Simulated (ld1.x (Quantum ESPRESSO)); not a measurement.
**beryllium: TM pseudisation with Wu–Cohen, non-relativistic reference atom.**

Input for ld1.x (Quantum ESPRESSO) 7.5:

```
&input
   title='Be', zed=4., rel=0, dft='WC', iswitch=3,
   config='[He] 2s2 2p0 3d-2',
   nld=3, rlderiv=4.55, eminld=-10.0, emaxld=5.0, deld=0.04
 /
 &inputp
   pseudotype=2, tm=.true., lloc=0,
   nlcc=.false.,
   file_pseudopw='Be.UPF', file_wfcaegen='ae.wfc', file_wfcncgen='nc.wfc', file_beta='beta', file_chi='chi'
 /
3
2P  2  1   0.00   0.00  4.20  4.20  0.0
3D  3  2  -2.00   0.05  4.20  4.20  0.0
1S  1  0   2.00   0.00  0.40  0.40  0.0
 &test
   configts(1)='1s2 2s2 2p0'
 /
```

Command:

```bash
ld1.x < Be.in > Be.out
```

The program printed (shortened: banner, matrices, multipoles, cross overlaps and the repeated all-electron block are left out):

```
Program LD1 v.7.5
     --------------------------- All-electron run ----------------------------

     Be

     atomic number is  4.00
     dft =WC   lsd =0 sic =0 latt =0  beta=0.20 tr2=1.0E-14
     Exchange-correlation= WC
                           (   1   4  11   4   0   0   0)
     mesh =1041 r(mesh) = 100.85720 a.u. xmin = -7.00 dx = 0.01250
     1 Ry =  13.60569312 eV

     n l     nl                  e(Ry)          e(Ha)          e(eV)
     1 0     1S 1( 2.00)        -7.7820        -3.8910      -105.8799
     2 0     2S 1( 2.00)        -0.4077        -0.2038        -5.5470
     2 1     2P 1( 0.00)        -0.1437        -0.0718        -1.9551

     final scf error:  3.9E-15 reached in  21 iterations

     Etot =     -29.148312 Ry,     -14.574156 Ha,    -396.582994 eV

     Ekin =      29.004767 Ry,      14.502383 Ha,     394.629958 eV
     Encl =     -67.141890 Ry,     -33.570945 Ha,    -913.511948 eV
     Eh   =      14.305752 Ry,       7.152876 Ha,     194.639668 eV
     Exc  =      -5.316941 Ry,      -2.658471 Ha,     -72.340672 eV

     normalization and overlap integrals

     s(1S/1S) =  1.000000  <r> =   0.4212  <r2> =    0.2420  r(max) =   0.2661
     s(2S/2S) =  1.000000  <r> =   2.6106  <r2> =    8.1779  r(max) =   2.0672
     s(2P/2P) =  1.000000  <r> =   3.2281  <r2> =   13.3175  r(max) =   2.3425

     ------------------------ End of All-electron run ------------------------

     --------------------- Generating NC pseudopotential ---------------------

      Generating local pot.: lloc=0, matching radius rcloc =   0.4000

      Wfc   2P  rcut= 4.215  Using Troullier-Martins method

      Wfc   3D  rcut= 4.215  Using Troullier-Martins method

     ------------------- End of pseudopotential generation -------------------

     Computing logarithmic derivative in   4.57211
     Computing logarithmic derivative in   4.57211
     Computing the partial wave expansion
       no projector for channel:   0
     R is outside the sphere for l=    1 j= 0.00
     R is outside the sphere for l=    2 j= 0.00

     ---------------------- Testing the pseudopotential ----------------------

     Be

     atomic number is  4.00   valence charge is  4.00
     dft =WC   lsd =0 sic =0 latt =0  beta=0.20 tr2=1.0E-14
     mesh =1041 r(mesh) = 100.85720 xmin = -7.00 dx = 0.01250

     n l     nl             e AE (Ry)        e PS (Ry)    De AE-PS (Ry)
     1 0     1S   1( 2.00)       -7.78203       -7.78203       -0.00000
     2 0     2S   1( 2.00)       -0.40769       -0.40698       -0.00072
     2 1     2P   1( 0.00)       -0.14369       -0.14369       -0.00000

     eps = 6.4E-15  iter = 13

     Etot =     -29.148312 Ry,     -14.574156 Ha,    -396.582994 eV
     Etotps =   -29.093458 Ry,     -14.546729 Ha,    -395.836661 eV

     Ekin =      27.483709 Ry,      13.741854 Ha,     373.934909 eV
     Encl =     -65.547287 Ry,     -32.773644 Ha,    -891.816272 eV
     Ehrt =      14.244355 Ry,       7.122178 Ha,     193.804325 eV
     Ecxc =      -5.274235 Ry,      -2.637118 Ha,     -71.759624 eV

     ---------------------- End of pseudopotential test ----------------------
```

Generation and configuration tests took about 0.67 s on one core of a shared server CPU.
